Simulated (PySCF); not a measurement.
Match the calculated data to a structure.

All candidates are C11H12.

| technique | computed result |
| --- | --- |
| Rotational structure | rotational constants A, B, C: 1.236, 0.667, 0.453 GHz [GFN2-xTB] |
| 13C NMR | chemical shifts (computed TMS as zero) by class: 136.2 (1 C), 129.1 (1 C), 126.4 (1 C), 125.8 (1 C), 119.0 (1 C), 108.2 (1 C), 99.9 (1 C), 86.5 (1 C), 25.7 (2 C), 25.0 (1 C) ppm [GIAO PBE0/pcSseg-1] |
| Dipole | 1.13 D [PBE0/pcSseg-1] |
| 1H NMR | chemical shifts (computed TMS as zero) by class: 6.32 (1 H), 6.21 (1 H), 6.12 (1 H), 6.05 (1 H), 5.83 (1 H), 2.86 (1 H), 1.37 (6 H) ppm [GIAO PBE0/pcSseg-1] |

The electronic properties come from PySCF, for the isolated species, density fitting. Levels stand in brackets. Geometry: GFN2-xTB; no solvent, vibrations or thermal averaging. NMR classes are plain means over equivalent atoms (diastereotopic ones count apart unless rotation or inversion swaps them), as if these changed places fast.

Question: Which candidate is it?
A. `C=CC#C/C=C\C#CC(C)C`
B. `C=C[C@@H]1CCc2ccccc21`
C. `C=CCc1ccccc1C=C`
D. `C=CC/C=C\c1ccccc1`
E. `C=C1C[C@]1(C)c1ccccc1`

Answer: A. It is `C=CC#C/C=C\C#CC(C)C`. Numbering: `[CH2:1]=[CH:2][C:3]#[C:4]/[CH:5]=[CH:6]\[C:7]#[C:8][CH:9]([CH3:10])[CH3:11]`. Its formula, C11H12, gives 6 degrees of unsaturation: 0 rings and 6 π bonds in the structure found. 11 carbons fall into 10 classes; from least to most shielded: terminal =CH2 carbon [C1] (136.2 ppm), alkene CH carbon [C6] (129.1 ppm), alkene CH carbon [C5] (126.4 ppm), alkene CH carbon [C2] (125.8 ppm), alkyne carbon [C8] (119.0 ppm), alkyne carbon [C3] (108.2 ppm), alkyne carbon [C4] (99.9 ppm), alkyne carbon [C7] (86.5 ppm), methyl carbon [C10/C11] (25.7 ppm, 2 C), propargylic carbon [C9] (25.0 ppm). Hydrogen classes from least to most shielded: 1 H on an alkene CH carbon, C2 (6.32 ppm), 1 H on a terminal =CH2 carbon, C1 (6.21 ppm), 1 H on an alkene CH carbon, C5 (6.12 ppm), 1 H on an alkene CH carbon, C6 (6.05 ppm), 1 H on a terminal =CH2 carbon, C1 (5.83 ppm), 1 H on a propargylic carbon, C9 (2.86 ppm), 6 H on 2 methyl carbons, C10/C11 (1.37 ppm, a mean of values up to 0.6 ppm apart in this geometry). The optimised geometry has point group C1 and is an asymmetric top.

The others, at the same levels:
- `C=C1C[C@]1(C)c1ccccc1` fails: it has 9 carbon classes against 10; its computed 13C shifts are 155.3 (1 C), 151.7 (1 C), 133.6 (2 C), 130.6 (1 C), 130.5 (2 C), 109.5 (1 C), 26.1 (1 C), 25.1 (1 C), 23.7 (1 C) ppm, 1H shifts are 7.56 (2 H), 7.47 (2 H), 7.44 (1 H), 5.96 (1 H), 5.95 (1 H), 1.62 (3 H), 1.44 (1 H), 1.20 (1 H) ppm and rotational constant A is 2.209 GHz (against 1.236 GHz).
- `C=CC/C=C\c1ccccc1` fails: it has 9 carbon classes against 10; its computed 13C shifts are 146.5 (1 C), 143.2 (1 C), 139.4 (1 C), 138.5 (1 C), 134.3 (2 C), 133.8 (2 C), 132.4 (1 C), 122.6 (1 C), 39.5 (1 C) ppm, 1H shifts are 7.68 (2 H), 7.55 (1 H), 7.52 (2 H), 6.97 (1 H), 6.19 (1 H), 5.92 (1 H), 5.50 (1 H), 5.42 (1 H), 3.12 (2 H) ppm and rotational constant A is 2.656 GHz (against 1.236 GHz).
- `C=CCc1ccccc1C=C` fails: it has 11 carbon classes against 10; its computed 13C shifts are 147.6 (1 C), 145.0 (1 C), 144.7 (1 C), 141.8 (1 C), 134.4 (1 C), 134.0 (1 C), 132.8 (1 C), 132.6 (1 C), 122.9 (1 C), 121.3 (1 C), 45.6 (1 C) ppm, 1H shifts are 7.72 (1 H), 7.67 (1 H), 7.55 (1 H), 7.53 (1 H), 7.44 (1 H), 6.05 (1 H), 5.86 (1 H), 5.58 (1 H), 5.52 (1 H), 5.36 (1 H), 3.50 (2 H) ppm and rotational constant A is 1.516 GHz (against 1.236 GHz).
- `C=C[C@@H]1CCc2ccccc21` fails: it has 11 carbon classes against 10; its computed 13C shifts are 151.7 (1 C), 151.6 (1 C), 149.8 (1 C), 132.3 (1 C), 131.8 (1 C), 130.2 (1 C), 129.8 (1 C), 122.2 (1 C), 55.9 (1 C), 37.9 (1 C), 35.9 (1 C) ppm, 1H shifts are 7.56 (1 H), 7.50 (1 H), 7.49 (1 H), 7.48 (1 H), 6.04 (1 H), 5.56 (1 H), 5.44 (1 H), 3.81 (1 H), 3.12 (1 H), 2.96 (1 H), 2.28 (1 H), 1.84 (1 H) ppm and rotational constant A is 1.999 GHz (against 1.236 GHz).

Each candidate is one conformer, not necessarily the lowest. The conformers computed, where there is a choice (atom-mapped SMILES and torsion angles):
- `[CH2:1]=[C:2]1[CH2:3][C@:4]1([CH3:5])[c:6]1[cH:7][cH:8][cH:9][cH:10][cH:11]1`: C3–C4–C6–C7 128°
- `[CH2:1]=[CH:2][CH2:3]/[CH:4]=[CH:5]\[c:6]1[cH:7][cH:8][cH:9][cH:10][cH:11]1`: C1–C2–C3–C4 -120°, C2–C3–C4–C5 -113°, C4–C5–C6–C7 48°
- `[CH2:1]=[CH:2][CH2:3][c:4]1[cH:5][cH:6][cH:7][cH:8][c:9]1[CH:10]=[CH2:11]`: C1–C2–C3–C4 -129°, C2–C3–C4–C5 -98°, C8–C9–C10–C11 -36°

The conformers of `C=C[C@@H]1CCc2ccccc21` aren't listed.

Timing: 5 timed runs behind this (PBE0/pcSseg-1 NMR shielding; inputs of 23 atoms) needed 35 to 89 s of wall time each (median 57 s), on one thread of AMD EPYC 9R45 (where recorded). Some hosts were shared with other jobs, which can slow a run.
